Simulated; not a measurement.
`B[TeH]` + `CC(Cl)C=N` → `B[Te]C` + `N=CCCl`  (formal exchange of groups at a Te–H bond)

Isolated molecules relaxed with PBE0-D4/def2-TZVP; ΔE leaves out vibrations. CCSD(T)/CBS is the MP2 limit (def2-TZVPP, def2-QZVPP) plus CCSD(T) − MP2 in def2-TZVPP, frozen cores. DFT in def2-TZVPP. B3LYP here is the variant with VWN-RPA as its local correlation; programs differ in this. Elements past krypton have def2 core potentials. For Te outer-core shells are correlated without core-valence functions, which leaves a few kJ/mol of doubt a bond. One conformer a species, not always the lowest.

CCSD(T)/CBS gives -0.1 kcal/mol.

**Question.** Another level gave -0.8 kcal/mol. Which?
A. B3LYP-D4/def2-TZVPP
B. HF/def2-TZVPP
C. ωB97X-V/def2-TZVPP
D. PBE/def2-TZVPP

**Answer.** D. PBE -0.8, B3LYP-D4 0.4, HF/def2-TZVPP 2.9, ωB97X-V 1.4 kcal/mol.

Largest T1 diagnostic among the species: 0.015.

From PBE to PBE0 (25 % exact exchange), in def2-TZVPP and without D4, ΔE moves by +1.0 kcal/mol. In def2-TZVPP, CCSD(T) changes the Hartree–Fock value by −2.0 kcal/mol (the triples alone add −0.5 kcal/mol) and MP2 changes it by −2.6 kcal/mol.

CCSD(T)/CBS has its own doubt, a few kJ/mol and more with outer-core shells, so smaller differences from it don't rank the levels.

Wall-clock times of runs on species here (5 to 11 atoms): PBE0-D4/def2-TZVPP single point (4 runs), 1.1 to 2.6 s each on 2 to 4 threads; CCSD(T)/def2-QZVPP single point, 7.5 min on 2 threads. They ran on Arm Neoverse V1 or Intel Xeon 6975P-C. The hosts were shared, and the program was a development build.
